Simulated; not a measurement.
Born–Oppenheimer molecular dynamics of CH₇GaN (10 atoms, charge 0, multiplicity 2). It starts at the highest image of a converged band. Of that band: The profile has 2 maxima (images 4, 7) with wells between them (image 6): this band takes more than one step, which may be the mechanism or a detour left from its start path. Neighbouring images differ by up to 1.8 eV, so the band resolves the path poorly. A vibrational analysis at the climbing image gives one clearly imaginary mode, 2084i cm⁻¹, and a faint second one (22i cm⁻¹) that may be numerical noise or a soft torsion: probably a first-order saddle point.

The calculation used an electronic-structure code, UHF/def2-SVP.

```yaml
ensemble: NVE (velocity Verlet)
time_step: 0.5 fs
steps_asked: 200
starting_velocities_drawn_for: 300 K
seed: 7434
```

First frame:

```xyz
10
Properties=species:S:1:pos:R:3
Ga 0.021 -0.243 0.090
H 0.013 -0.312 1.846
H 1.370 -0.555 -0.684
C -1.656 0.168 -0.913
H -2.431 -0.566 -0.672
H -2.045 1.148 -0.621
H -1.506 0.166 -1.994
N -0.032 -0.339 3.268
H 0.699 0.346 3.424
H -0.893 0.186 3.375
```

(1) What does the run give?

(2) What happens to the structure?

(3) How do temperature and energy run in time?

Results:

(1) All steps were run.

| Item | Value |
| --- | --- |
| steps done | 200 |
| time covered | 100 fs |
| mean temperature over the second half | 917 K |
| spread of the potential energy over the second half | 5.3 meV per atom |
| mean potential energy of the second half above the start | -63.7 meV per atom |

The conserved energy stayed within 0.23 meV per atom of its start (net change 0.11 meV per atom), so the integration is sound. The kinetic energy rose, since the run started high on the potential surface and went downhill. It ends in pieces (CH5Ga + H2N), so much of that is their flight and rotation, not heat. A run of 0.1 ps of so small a system gives no equilibrium averages.

(2) Between its relaxed ends the band would form Ga1–N8, H2–N8 and break Ga1–H2. These pairs go: Ga1–N8 3.18 → 5.15 Å, H2–N8 1.42 → 6.47 Å, Ga1–H2 1.76 → 1.73 Å. In the last frame they stand as before the step (other bonds may differ from the relaxed reactants and products). It ends as CH5Ga + H2N. Pairs count as bonded within 1.25 times the sum of covalent radii (0.12 Å more for H–H). The details hang on the random start.

(3) 
```json
{"time (fs)": "0", "T (K)": "300", "potential energy less start (eV)": "0.000", "conserved less start (meV/atom)": "0.00"}
{"time (fs)": "8", "T (K)": "218", "potential energy less start (eV)": "0.086", "conserved less start (meV/atom)": "0.09"}
{"time (fs)": "16", "T (K)": "279", "potential energy less start (eV)": "0.024", "conserved less start (meV/atom)": "0.18"}
{"time (fs)": "24", "T (K)": "528", "potential energy less start (eV)": "-0.235", "conserved less start (meV/atom)": "0.10"}
{"time (fs)": "32", "T (K)": "662", "potential energy less start (eV)": "-0.374", "conserved less start (meV/atom)": "0.06"}
{"time (fs)": "40", "T (K)": "928", "potential energy less start (eV)": "-0.650", "conserved less start (meV/atom)": "-0.01"}
{"time (fs)": "48", "T (K)": "877", "potential energy less start (eV)": "-0.596", "conserved less start (meV/atom)": "0.13"}
{"time (fs)": "56", "T (K)": "924", "potential energy less start (eV)": "-0.644", "conserved less start (meV/atom)": "0.11"}
{"time (fs)": "64", "T (K)": "926", "potential energy less start (eV)": "-0.647", "conserved less start (meV/atom)": "0.05"}
{"time (fs)": "72", "T (K)": "1007", "potential energy less start (eV)": "-0.731", "conserved less start (meV/atom)": "0.02"}
{"time (fs)": "80", "T (K)": "984", "potential energy less start (eV)": "-0.707", "conserved less start (meV/atom)": "0.06"}
{"time (fs)": "88", "T (K)": "975", "potential energy less start (eV)": "-0.697", "conserved less start (meV/atom)": "0.09"}
{"time (fs)": "96", "T (K)": "894", "potential energy less start (eV)": "-0.614", "conserved less start (meV/atom)": "0.09"}
```

The run took 3.4 min on 2 threads of Intel(R) Xeon(R) 6975P-C (Granite Rapids) (shared host), peak memory 0.27 GiB.
